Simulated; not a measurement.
Reaction (cleavage of the Si–B bond): `COB(C)[SiH3]` + `O[SiH](F)[SiH3]` → `F[SiH]([SiH3])O[SiH3]` + `CBOC`

Gas-phase electronic energies from the program, PBE0-D4/def2-TZVP geometries. CCSD(T)/CBS is the MP2 limit (def2-TZVPP, def2-QZVPP) plus CCSD(T) − MP2 in def2-TZVPP, frozen cores. Functionals use def2-TZVPP. B3LYP here is the variant with VWN-RPA as its local correlation; programs differ in this. One conformer a species, not always the lowest.

Problem. Is it downhill or uphill in electronic energy at CCSD(T)/CBS, and by how much? (Estimate.)

Solution. The program gave: Downhill: ΔE = -128.7 kJ/mol.

Problem. What do these levels give: B97M-V, B3LYP-D4, PBE0, r2SCANh, r2SCAN0, MP2/def2-SVP, HF/def2-TZVPP, CCSD(T)/def2-TZVPP, HF/def2-QZVPP, MP2/def2-QZVPP, SCS-MP2/def2-QZVPP, MP2/CBS(def2)? (Estimate.)

Solution. The calculation gave: B97M-V -123.4, B3LYP-D4 -129.7, PBE0 -113.4, r2SCANh -124.0, r2SCAN0 -126.8, MP2/def2-SVP -126.5, HF/def2-TZVPP -160.3, CCSD(T)/def2-TZVPP -127.2, HF/def2-QZVPP -163.3, MP2/def2-QZVPP -136.2, SCS-MP2/def2-QZVPP -141.3, MP2/CBS(def2) -135.8 kJ/mol.

Problem. What do rigid-rotor, harmonic-oscillator terms from PBE0-D4/def2-TZVP frequencies (298.15 K, 1 bar) make of the CCSD(T)/CBS value? (Estimate.)

Solution. The program gave: ΔZPE = +0.7 kJ/mol, ΔH = -128.6 kJ/mol, ΔS = 5 J/(mol·K), ΔG = -130.0 kJ/mol. Modes under 50 cm⁻¹ make the entropy rough.

Largest T1 diagnostic among the species: 0.014.

From r2SCAN to r2SCAN0 (25 % exact exchange), in def2-TZVPP and without D4, ΔE moves by −4.7 kJ/mol. In def2-TZVPP, CCSD(T) changes the Hartree–Fock value by +33.1 kJ/mol (the triples alone add +4.8 kJ/mol) and MP2 by +26.0 kJ/mol. Leaving LDA and LC-ωPBE aside and taking each functional with its dispersion term where it has one, the values, not all of them listed here, spread over 40.7 kJ/mol, from BHLYP-D4 to revPBE-D4. LDA lies +3.8 kJ/mol from PBE without D4.

Wall times of runs on species here (9 to 14 atoms): LC-wPBE/def2-TZVPP single point, 1.8 s on 4 threads; BHLYP-D4/def2-TZVPP single point (4 runs), 2 to 31 s each on 2 to 4 threads; B97M-V/def2-TZVPP single point (4 runs), 4.5 to 21 s each on 2 to 4 threads; PBE0-D4/def2-TZVP vibrational analysis (4 runs), 1.9 to 5 min each on 2 to 4 threads. They ran on Arm Neoverse V1 or Intel Xeon 6975P-C (where recorded). Some hosts were shared, so the times are rough. The program was a development build.
